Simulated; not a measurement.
Geometry (Å), basis def2-TZVP:
```xyz
2

Rb    -1.05169    -0.78106    -0.90021
I      1.07617     0.75845     0.94150
```

Output of a run of the program:

```
WARN dft: RAYON_NUM_THREADS=1 ignored (pool sized by the plan → 1); use --threads N
Functional definition: B3LYP
integrals: 0.03 GiB planned
735 factors; their error is unknown
mean field: 0.31 GiB planned
mean field evaluation 1: about -8757.9241 eV, gradient 5.0e0 eV
mean field evaluation 2: about -8758.0183 eV, gradient 3.7e0 eV
mean field evaluation 4: about -8758.0580 eV, gradient 1.0e-1 eV
mean field evaluation 8: about -8758.2805 eV, gradient 1.2e-1 eV
mean field evaluation 16: about -8758.2805 eV, gradient 4.8e-5 eV
mean field evaluation 32: about -8758.2805 eV, gradient 1.4e-6 eV
mean field evaluation 64: about -8758.2805 eV, gradient 3.3e-6 eV
mean field -8758.28054584 eV, -321.8608734840 hartree, gradient 3.3e-6 eV, S^2 2.002304; 6 other end points of the search recorded, 0 dependent functions left out
the calculation of the forces begins
reference -8758.28073908 eV, -321.8608805854 hartree; 18, 16 occupied and 65, 67 virtual orbitals, 735 factors
relax step   1: F+E_penalty+E_count = -8758.34886426 eV  Δ(F+E_penalty+E_count) = +0.000e0 eV  max|allowed force component| = 8.433e-1 eV/Å  Δτ_max = 0.0000 Å  (178 SCF iters, accepted)
these checks for a lower state are left out or cut short: starts, cluster_reference, orbital_swaps, neighbouring_geometries, increment
integrals: 0.03 GiB planned
735 factors; their error is unknown
mean field: 0.31 GiB planned
mean field -8758.46270325 eV, -321.8675676454 hartree, gradient 3.7e-6 eV, S^2 2.002321; 0 other end points of the search recorded, 0 dependent functions left out
the calculation of the forces begins
reference -8758.46290055 eV, -321.8675748958 hartree; 18, 16 occupied and 65, 67 virtual orbitals, 735 factors
relax step   2: F+E_penalty+E_count = -8758.52994962 eV  Δ(F+E_penalty+E_count) = -1.811e-1 eV  max|allowed force component| = 4.816e-1 eV/Å  Δτ_max = 0.0930 Å  (50 SCF iters, accepted)
these checks for a lower state are left out or cut short: starts, cluster_reference, orbital_swaps, neighbouring_geometries, increment
integrals: 0.03 GiB planned
735 factors; their error is unknown
mean field: 0.31 GiB planned
mean field -8758.59110499 eV, -321.8722863222 hartree, gradient 2.2e-6 eV, S^2 2.002339; 0 other end points of the search recorded, 0 dependent functions left out
the calculation of the forces begins
reference -8758.59130683 eV, -321.8722937396 hartree; 18, 16 occupied and 65, 67 virtual orbitals, 735 factors
relax step   3: F+E_penalty+E_count = -8758.65674908 eV  Δ(F+E_penalty+E_count) = -1.268e-1 eV  max|allowed force component| = 2.295e-1 eV/Å  Δτ_max = 0.1238 Å  (52 SCF iters, accepted)
these checks for a lower state are left out or cut short: starts, cluster_reference, orbital_swaps, neighbouring_geometries, increment
integrals: 0.03 GiB planned
735 factors; their error is unknown
mean field: 0.31 GiB planned
mean field evaluation 96: about -8758.6748 eV, gradient 1.7e-3 eV
mean field -8758.67478661 eV, -321.8753615648 hartree, gradient 3.6e-6 eV, S^2 2.002361; 0 other end points of the search recorded, 0 dependent functions left out
the calculation of the forces begins
reference -8758.67499341 eV, -321.8753691647 hartree; 18, 16 occupied and 65, 67 virtual orbitals, 735 factors
relax step   4: F+E_penalty+E_count = -8758.74427350 eV  Δ(F+E_penalty+E_count) = -8.752e-2 eV  max|allowed force component| = 1.070e-1 eV/Å  Δτ_max = 0.2000 Å  (52 SCF iters, accepted)
these checks for a lower state are left out or cut short: starts, cluster_reference, orbital_swaps, neighbouring_geometries, increment
integrals: 0.03 GiB planned
735 factors; their error is unknown
mean field: 0.30 GiB planned
mean field -8758.70283422 eV, -321.8763922956 hartree, gradient 4.2e-6 eV, S^2 2.002378; 0 other end points of the search recorded, 0 dependent functions left out
the calculation of the forces begins
reference -8758.70304583 eV, -321.8764000720 hartree; 18, 16 occupied and 65, 67 virtual orbitals, 735 factors
relax step   5: F+E_penalty+E_count = -8758.80580813 eV  Δ(F+E_penalty+E_count) = -6.153e-2 eV  max|allowed force component| = 5.245e-2 eV/Å  Δτ_max = 0.2000 Å  (52 SCF iters, accepted)
these checks for a lower state are left out or cut short: starts, cluster_reference, orbital_swaps, neighbouring_geometries, increment
integrals: 0.03 GiB planned
735 factors; their error is unknown
mean field: 0.30 GiB planned
mean field evaluation 128: about -8758.7129 eV, gradient 8.6e-6 eV
mean field -8758.71287342 eV, -321.8767612293 hartree, gradient 8.6e-6 eV, S^2 2.002390; 0 other end points of the search recorded, 0 dependent functions left out
the calculation of the forces begins
reference -8758.71308971 eV, -321.8767691780 hartree; 18, 16 occupied and 65, 67 virtual orbitals, 735 factors
relax step   6: F+E_penalty+E_count = -8758.80616640 eV  Δ(F+E_penalty+E_count) = -3.583e-4 eV  max|allowed force component| = 2.731e-2 eV/Å  Δτ_max = 0.2000 Å  (53 SCF iters, accepted)
these checks for a lower state are left out or cut short: starts, cluster_reference, orbital_swaps, neighbouring_geometries, increment
integrals: 0.03 GiB planned
735 factors; their error is unknown
mean field: 0.30 GiB planned
mean field -8758.70283422 eV, -321.8763922956 hartree, gradient 6.3e-6 eV, S^2 2.002378; 0 other end points of the search recorded, 0 dependent functions left out
the calculation of the forces begins
reference -8758.70304583 eV, -321.8764000720 hartree; 18, 16 occupied and 65, 67 virtual orbitals, 735 factors
relax step   7: F+E_penalty+E_count = -8758.80580813 eV  Δ(F+E_penalty+E_count) = +3.583e-4 eV  max|allowed force component| = 5.245e-2 eV/Å  Δτ_max = 0.2000 Å  (52 SCF iters, rejected (line search))
these checks for a lower state are left out or cut short: starts, cluster_reference, orbital_swaps, neighbouring_geometries, increment
integrals: 0.03 GiB planned
735 factors; their error is unknown
mean field: 0.30 GiB planned
mean field -8758.71050843 eV, -321.8766743176 hartree, gradient 3.3e-6 eV, S^2 2.002386; 0 other end points of the search recorded, 0 dependent functions left out
the calculation of the forces begins
reference -8758.71072322 eV, -321.8766822109 hartree; 18, 16 occupied and 65, 67 virtual orbitals, 735 factors
relax step   8: F+E_penalty+E_count = -8758.81069403 eV  Δ(F+E_penalty+E_count) = -4.528e-3 eV  max|allowed force component| = 1.503e-2 eV/Å  Δτ_max = 0.0685 Å  (51 SCF iters, accepted)
these checks for a lower state are left out or cut short: starts, cluster_reference, orbital_swaps, neighbouring_geometries, increment
integrals: 0.03 GiB planned
735 factors; their error is unknown
mean field: 0.30 GiB planned
mean field evaluation 160: about -8758.7085 eV, gradient 8.0e-6 eV
mean field -8758.70847384 eV, -321.8765995478 hartree, gradient 4.2e-6 eV, S^2 2.002384; 0 other end points of the search recorded, 0 dependent functions left out
the calculation of the forces begins
reference -8758.70868759 eV, -321.8766074030 hartree; 18, 16 occupied and 65, 67 virtual orbitals, 735 factors
relax step   9: F+E_penalty+E_count = -8758.81181485 eV  Δ(F+E_penalty+E_count) = -1.121e-3 eV  max|allowed force component| = 6.963e-4 eV/Å  Δτ_max = 0.0442 Å  (52 SCF iters, accepted)
these checks for a lower state are left out or cut short: starts, cluster_reference, orbital_swaps, neighbouring_geometries, increment
integrals: 0.03 GiB planned
735 factors; their error is unknown
mean field: 0.30 GiB planned
mean field -8758.70836277 eV, -321.8765954662 hartree, gradient 5.3e-6 eV, S^2 2.002384; 0 other end points of the search recorded, 0 dependent functions left out
the calculation of the forces begins
reference -8758.70857648 eV, -321.8766033196 hartree; 18, 16 occupied and 65, 67 virtual orbitals, 735 factors
relax step  10: F+E_penalty+E_count = -8758.81181654 eV  Δ(F+E_penalty+E_count) = -1.682e-6 eV  max|allowed force component| = 1.799e-4 eV/Å  Δτ_max = 0.0021 Å  (50 SCF iters, accepted)
integrals: 0.03 GiB planned
735 factors; their error is unknown
mean field: 0.30 GiB planned
mean field evaluation 192: about -8758.4721 eV, gradient 1.4e0 eV
mean field evaluation 224: about -8758.6522 eV, gradient 1.9e-1 eV
mean field evaluation 256: about -8758.6924 eV, gradient 1.5e0 eV
mean field -8758.70836277 eV, -321.8765954662 hartree, gradient 5.3e-6 eV, S^2 2.002384; 7 other end points of the search recorded, 0 dependent functions left out
the calculation of the forces begins
reference -8758.70857648 eV, -321.8766033196 hartree; 18, 16 occupied and 65, 67 virtual orbitals, 735 factors
Total energy: -8758.81203024 eV, -321.8804051752 hartree
Atom 0 at    -1.517368    -1.117981    -1.303261 Å, force    -0.000180    -0.000130    -0.000156 eV/Å
Atom 1 at     1.541848     1.095365     1.344548 Å, force     0.000180     0.000130     0.000156 eV/Å
Dipole moment:     0.121584     0.087966     0.105233 e Å
```

### Question
Write an input that produces this run.

### Answer
The run is RbI in its triplet state (18 and 16 occupied orbitals, S^2 near 2). This is an excited state: the ground state is the closed-shell ionic singlet, with a much shorter bond and a much larger dipole. The input is not unique; one that fits is 
Input:
```yaml
crystal:
  periodic: [false, false, false]
  atoms:
    - {symbol: Rb, position_ang: [-1.05169147, -0.78106355, -0.90020928]}
    - {symbol: I, position_ang: [1.07617238, 0.75844773, 0.94149656]}
basis:
  gaussian:
    orbitals: def2-TZVP
hamiltonian:
  xc: b3lyp
  dispersion: d3bj
magnetization: {spin_polarized: true, initial_magnetization: 2}
relax: {f_tol: 0.002, max_steps: 150}
```
